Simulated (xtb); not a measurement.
xtb input (GFN1-xTB):

```bash
xtb mol.xyz --gfn 1 --sp --chrg 1 --uhf 1
```
mol.xyz:
```
3

Zn     0.00000000     0.00000000     0.00000000
F     -0.00000000    -0.00000000    -1.77902517
F      0.00000000     0.00000000     1.77902517
```

Output:

```
-----------------------------------------------------------
     |                   =====================                   |
     |                           x T B                           |
     |                   =====================                   |
     |                         S. Grimme                         |
     |          Mulliken Center for Theoretical Chemistry        |
     |                    University of Bonn                     |
      -----------------------------------------------------------

   xtb is free software: you can redistribute it and/or modify it under
   the terms of the GNU Lesser General Public License as published by
   the Free Software Foundation, either version 3 of the License, or
   (at your option) any later version.

   xtb is distributed in the hope that it will be useful,
   but WITHOUT ANY WARRANTY; without even the implied warranty of
   MERCHANTABILITY or FITNESS FOR A PARTICULAR PURPOSE.  See the
   GNU Lesser General Public License for more details.

   Cite this work as:
   * C. Bannwarth, E. Caldeweyher, S. Ehlert, A. Hansen, P. Pracht,
     J. Seibert, S. Spicher, S. Grimme, WIREs Comput. Mol. Sci., 2020, 11,
     e01493. DOI: 10.1002/wcms.1493

   for GFN2-xTB:
   * C. Bannwarth, S. Ehlert and S. Grimme., J. Chem. Theory Comput., 2019,
     15, 1652-1671. DOI: 10.1021/acs.jctc.8b01176
   for GFN1-xTB:
   * S. Grimme, C. Bannwarth, P. Shushkov, J. Chem. Theory Comput., 2017,
     13, 1989-2009. DOI: 10.1021/acs.jctc.7b00118
   for GFN0-xTB:
   * P. Pracht, E. Caldeweyher, S. Ehlert, S. Grimme, ChemRxiv, 2019, preprint.
     DOI: 10.26434/chemrxiv.8326202.v1
   for GFN-FF:
   * S. Spicher and S. Grimme, Angew. Chem. Int. Ed., 2020, 59, 15665-15673.
     DOI: 10.1002/anie.202004239

   for ALPB and GBSA implicit solvation:
   * S. Ehlert, M. Stahn, S. Spicher, S. Grimme, J. Chem. Theory Comput.,
     2021, 17, 4250-4261. DOI: 10.1021/acs.jctc.1c00471

   for ddCOSMO and CPCM-X implicit solvation:
   * M. Stahn, S. Ehlert, S. Grimme, J. Phys. Chem. A,
     2023, XX, XXXX-XXXX. DOI: 10.1021/acs.jpca.3c04382

   for DFT-D4:
   * E. Caldeweyher, C. Bannwarth and S. Grimme, J. Chem. Phys., 2017,
     147, 034112. DOI: 10.1063/1.4993215
   * E. Caldeweyher, S. Ehlert, A. Hansen, H. Neugebauer, S. Spicher,
     C. Bannwarth and S. Grimme, J. Chem. Phys., 2019, 150, 154122.
     DOI: 10.1063/1.5090222
   * E. Caldeweyher, J.-M. Mewes, S. Ehlert and S. Grimme, Phys. Chem. Chem. Phys.
     2020, 22, 8499-8512. DOI: 10.1039/D0CP00502A

   for sTDA-xTB:
   * S. Grimme and C. Bannwarth, J. Chem. Phys., 2016, 145, 054103.
     DOI: 10.1063/1.4959605

   in the mass-spec context:
   * V. Asgeirsson, C. Bauer and S. Grimme, Chem. Sci., 2017, 8, 4879.
     DOI: 10.1039/c7sc00601b
   * J. Koopman and S. Grimme, ACS Omega 2019, 4, 12, 15120-15133.
     DOI: 10.1021/acsomega.9b02011

   for metadynamics refer to:
   * S. Grimme, J. Chem. Theory Comput., 2019, 155, 2847-2862
     DOI: 10.1021/acs.jctc.9b00143

   for SPH calculations refer to:
   * S. Spicher and S. Grimme, J. Chem. Theory Comput., 2021, 17, 1701-1714
     DOI: 10.1021/acs.jctc.0c01306

   for ONIOM refer to:
   * C. Plett, A. Katbashev, S. Ehlert, S. Grimme, M. Bursch,
     Phys. Chem. Chem. Phys., 2023, 25, 17860-17868. DOI: 10.1039/D3CP02178E

   for DIPRO refer to:
   * J. Kohn, N. Gildemeister, S. Grimme, D. Fazzi, A. Hansen,
     J. Chem. Phys., 2023, just accepted.

   for PTB refer to:
   * S. Grimme, M. Mueller, A. Hansen, J. Chem. Phys., 2023, 158, 124111.
     DOI: 10.1063/5.0137838

   with help from (in alphabetical order)
   P. Atkinson, C. Bannwarth, F. Bohle, G. Brandenburg, E. Caldeweyher
   M. Checinski, S. Dohm, S. Ehlert, S. Ehrlich, I. Gerasimov, C. Hölzer
   A. Katbashev, J. Kohn, J. Koopman, C. Lavigne, S. Lehtola, F. März, M. Müller,
   F. Musil, H. Neugebauer, J. Pisarek, C. Plett, P. Pracht, F. Pultar,
   J. Seibert, P. Shushkov, S. Spicher, M. Stahn, M. Steiner, T. Strunk,
   J. Stückrath, T. Rose, and J. Unsleber

   ID    Z sym.   atoms
    1   30 Zn     1
    2    9 F      2, 3

           -------------------------------------------------
          |                Calculation Setup                |
           -------------------------------------------------

           -------------------------------------------------
          |                 G F N 1 - x T B                 |
           -------------------------------------------------

        Reference                      10.1021/acs.jctc.7b00118
      * Hamiltonian:
        H0-scaling (s, p, d)           1.850000    2.250000    2.000000
        zeta-weighting                 0.000000
      * Dispersion:
        s8                             2.400000
        a1                             0.630000
        a2                             5.000000
        s9                             0.000000
      * Repulsion:
        kExp                           1.500000
        rExp                           1.000000
      * Coulomb:
        alpha                          2.000000
        third order                    atomic
        anisotropic                    false
      * Halogen bond correction:
        rad-scale                      1.300000
        damping                        0.440000

          ...................................................
          :                      SETUP                      :
          :.................................................:
          :  # basis functions                  12          :
          :  # atomic orbitals                  12          :
          :  # shells                            6          :
          :  # electrons                        15          :
          :  # halogen bonds                     0          :
          :  max. iterations                   250          :
          :  Hamiltonian                  GFN1-xTB          :
          :  restarted?                      false          :
          :  GBSA solvation                  false          :
          :  PC potential                    false          :
          :  electronic temp.          300.0000000     K    :
          :  accuracy                    1.0000000          :
          :  -> integral cutoff          0.2500000E+02      :
          :  -> integral neglect         0.1000000E-07      :
          :  -> SCF convergence          0.1000000E-05 Eh   :
          :  -> wf. convergence          0.2000000E-04 e    :
          :  Broyden damping             0.4000000          :
          :  net charge                          1          :
          :  unpaired electrons                  1          :
          ...................................................

 iter      E             dE          RMSdq      gap      omega  full diag
   1    -10.3792960 -0.103793E+02  0.561E+00    5.83       0.0  T
   2    -10.4131373 -0.338413E-01  0.227E+00    3.65       1.0  T
   3    -10.4191161 -0.597885E-02  0.211E+00    4.74       1.0  T
   4    -10.4262026 -0.708654E-02  0.278E-01    4.10       1.0  T
   5    -10.4266451 -0.442497E-03  0.484E-02    4.23       1.2  T
   6    -10.4266574 -0.122706E-04  0.610E-03    4.21       9.5  T
   7    -10.4266576 -0.159069E-06  0.465E-04    4.21     124.1  T
   8    -10.4266576  0.616557E-08  0.958E-04    4.21      60.3  T
   9    -10.4266576 -0.741756E-08  0.275E-06    4.21   20982.2  T
  10    -10.4266576 -0.763833E-13  0.418E-09    4.21  100000.0  T

   *** convergence criteria satisfied after 10 iterations ***

         #    Occupation            Energy/Eh            Energy/eV
      -------------------------------------------------------------
         1        2.0000           -1.1370722             -30.9413
         2        2.0000           -1.1217096             -30.5233
         3        2.0000           -0.8586162             -23.3641
         4        1.9998           -0.8416191             -22.9016
         5        1.9998           -0.8416191             -22.9016
         6        1.6989           -0.8343538             -22.7039
         7        1.6507           -0.8341450             -22.6982
         8        1.6507           -0.8341450             -22.6982 (HOMO)
         9                         -0.6794505             -18.4888 (LUMO)
        10                         -0.5159178             -14.0388
        11                         -0.5159178             -14.0388
        12                         -0.2697905              -7.3414
      -------------------------------------------------------------
                  HL-Gap            0.1546944 Eh            4.2095 eV
             Fermi-level           -0.7951758 Eh          -21.6378 eV

 SCC (total)                   0 d,  0 h,  0 min,  0.004 sec
 SCC setup                      ...        0 min,  0.000 sec (  5.254%)
 Dispersion                     ...        0 min,  0.000 sec (  1.658%)
 classical contributions        ...        0 min,  0.000 sec (  0.703%)
 integral evaluation            ...        0 min,  0.001 sec ( 19.250%)
 iterations                     ...        0 min,  0.002 sec ( 40.272%)
 molecular gradient             ...        0 min,  0.001 sec ( 20.275%)
 printout                       ...        0 min,  0.001 sec ( 12.039%)

         :::::::::::::::::::::::::::::::::::::::::::::::::::::
         ::                     SUMMARY                     ::
         :::::::::::::::::::::::::::::::::::::::::::::::::::::
         :: total energy             -10.423218758368 Eh    ::
         :: gradient norm              0.021495558061 Eh/a0 ::
         :: HOMO-LUMO gap              4.209450085454 eV    ::
         ::.................................................::
         :: SCC energy               -10.426657576126 Eh    ::
         :: -> electrostatic           0.166421254135 Eh    ::
         :: repulsion energy           0.003745042431 Eh    ::
         :: dispersion energy         -0.000306224674 Eh    ::
         :: halogen bond corr.         0.000000000000 Eh    ::
         :: add. restraining           0.000000000000 Eh    ::
         :: total charge               1.000000000000 e     ::
         :::::::::::::::::::::::::::::::::::::::::::::::::::::

           -------------------------------------------------
          |                Property Printout                |
           -------------------------------------------------

    * Orbital Energies and Occupations

         #    Occupation            Energy/Eh            Energy/eV
      -------------------------------------------------------------
         1        2.0000           -1.1370722             -30.9413
         2        2.0000           -1.1217096             -30.5233
         3        2.0000           -0.8586162             -23.3641
         4        1.9998           -0.8416191             -22.9016
         5        1.9998           -0.8416191             -22.9016
         6        1.6989           -0.8343538             -22.7039
         7        1.6507           -0.8341450             -22.6982
         8        1.6507           -0.8341450             -22.6982 (HOMO)
         9                         -0.6794505             -18.4888 (LUMO)
        10                         -0.5159178             -14.0388
        11                         -0.5159178             -14.0388
        12                         -0.2697905              -7.3414
      -------------------------------------------------------------
                  HL-Gap            0.1546944 Eh            4.2095 eV
             Fermi-level           -0.7951758 Eh          -21.6378 eV

  Mulliken/CM5 charges         n(s)   n(p)   n(d)
     1Zn    1.10136  1.23386   0.504  0.395  0.000
     2F    -0.05068 -0.11693   1.878  5.173  0.000
     3F    -0.05068 -0.11693   1.878  5.173  0.000

Wiberg/Mayer (AO) data.
largest (>0.10) Wiberg bond orders for each atom

 ---------------------------------------------------------------------------
Note: The following floating-point exceptions are signalling: IEEE_DENORMAL
normal termination of xtb
     #   Z sym  total        # sym  WBO       # sym  WBO       # sym  WBO
 ---------------------------------------------------------------------------
     1  30 Zn   1.485 --     3 F    0.743     2 F    0.743
     2   9 F    0.874 --     1 Zn   0.743     3 F    0.132
     3   9 F    0.874 --     1 Zn   0.743     2 F    0.132
 ---------------------------------------------------------------------------

Topologies differ in total number of bonds
Writing topology from bond orders to xtbtopo.mol

 dipole moment from electron density (au)
     X       Y       Z
  -0.0000   0.0000  -0.0000  total (Debye):    0.000

           -------------------------------------------------
          | TOTAL ENERGY              -10.423218758368 Eh   |
          | GRADIENT NORM               0.021495558061 Eh/α |
          | HOMO-LUMO GAP               4.209450085454 eV   |
           -------------------------------------------------

------------------------------------------------------------------------
------------------------------------------------------------------------
 total:
 SCF:
```
